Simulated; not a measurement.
```yaml
crystal:
  periodic: [false, false, false]
  atoms:
    - {symbol: Mg, position_ang: [-1.573496, -1.070257, -0.895248]}
    - {symbol: Mg, position_ang: [1.176882, -1.578782, 0.738598]}
    - {symbol: Mg, position_ang: [1.109720, 0.554001, -1.696979]}
    - {symbol: Mg, position_ang: [-0.383521, 1.125398, 0.996365]}
    - {symbol: Te, position_ang: [-1.426196, 1.558194, -1.615516]}
    - {symbol: Te, position_ang: [-1.333291, -1.433156, 1.799313]}
    - {symbol: Te, position_ang: [2.429892, 0.844611, 0.673469]}
basis:
  gaussian: {orbitals: def2-TZVP, initial_orbitals: start.molden}
magnetization: {spin_polarized: true, initial_magnetization: 2}
hamiltonian: {xc: {name: wB97X-V}}
scf: {omitted_lower_state_checks: [starts]}
output: {orbitals: {seedname: orbitals}}
```

The file start.molden holds the orbitals of an earlier run on this structure, at another level or in another basis.

```sh
$ dft run in.yaml --threads 4 --pin off --events-out ev --progress --plain --max-ram 4787MiB
```

Q: Does this run fit into the memory that it is given?

A: No. It has 278 basis functions, and the program plans for 6 GiB where 5 GiB are given.

The wB97X-V/def2-TZVP single point behind this (7 atoms in its input) lasted 5 s of wall time on 4 threads of Arm Neoverse V1. The host was shared, and the program was a development build.
